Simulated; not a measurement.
Isolated molecules relaxed with PBE0-D4/def2-TZVP; ΔE leaves out vibrations. CBS: MP2 limit from def2 TZ/QZ plus the TZ coupled-cluster correction, frozen cores. This one scheme is used for every species. Functionals use def2-TZVPP. For Ge outer-core shells are correlated without core-valence functions, which leaves a few kJ/mol of doubt a bond. Scalar relativity is left out up to krypton. Each species was taken in one conformer, which may not be the lowest.

Reaction (redistribution): `[CH3][GeH2][CH2]Cl` + `F[Si]F` → `[F][GeH2][CH2]Cl` + `C[Si]F`

Q: Is it downhill or uphill in electronic energy at CCSD(T)/CBS, and by how much? (Estimate.)

A: Computed: Uphill: ΔE = +136.3 kJ/mol.

Q: What do these levels give: r2SCAN-D4, PBE0-D4, HF/def2-TZVPP, HF/def2-QZVPP, HF/CBS(def2), MP2/CBS(def2)? (An estimate is asked.)

A: The calculation gave: r2SCAN-D4 129.6, PBE0-D4 129.4, HF/def2-TZVPP 121.6, HF/def2-QZVPP 121.2, HF/CBS(def2) 121.1, MP2/CBS(def2) 141.9 kJ/mol.

Largest T1 diagnostic among the species: 0.015.

In def2-TZVPP, CCSD(T) changes the Hartree–Fock value by +14.8 kJ/mol (the triples alone add +1.3 kJ/mol) and MP2 changes it by +20.4 kJ/mol.

Wall times of runs on species here (3 to 11 atoms): PBE0-D4/def2-TZVPP single point (4 runs), 0.65 to 5.5 s each; CCSD(T)/def2-QZVPP single point (2 runs), 9 s to 2 min each. They ran on 2 to 4 threads of Arm Neoverse N1 or Arm Neoverse V1 (where recorded). Some hosts were shared, so the times are rough. The program was a development build.
